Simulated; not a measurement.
The numbers below are computed, except where a source is named.
Question: The mean radii <r> (bohr) of the occupied orbitals of an atom or ion are listed with their occupations. Code: a radial shooting solver on a logarithmic mesh with Libxc functionals. Model: scalar-relativistic Kohn-Sham, BLYP, spin-polarised, spherical densities, finite nucleus; Fermi nuclear charge, rms radius of each element as measured or else 0.836 A^(1/3) + 0.57 fm.

orbital  occ.      <r>
1s up       1  0.01388
1s down     1  0.01388
2s up       1  0.05827
2s down     1  0.05827
2p up       3  0.05412
2p down     3  0.05412
3s up       1   0.1493
3s down     1   0.1493
3p up       3   0.1528
3p down     3   0.1528
3d up       5   0.1387
3d down     5   0.1387
4s up       1   0.3058
4s down     1   0.3058
4p up       3   0.3216
4p down     3   0.3217
4d up       5   0.3218
4d down     4   0.3218

Name the element and its charge. Open shells, if any, are filled with parallel spins first.

Answer: Z = 91, protactinium, charge +46: Pa46+ in [Kr] 4d9. The 1s radius gives Z: for a bare nucleus <r> = (2 gamma + 1)/(2Z) with gamma = sqrt(1 - (Z/c)^2), 0.01371 bohr for Z = 91, and screening makes it slightly larger (0.01388 here). The occupations add up to 45, and the charge is Z minus that.

Timing: the calculation behind this took 0.19 s (wall time) on one thread (processor not recorded).
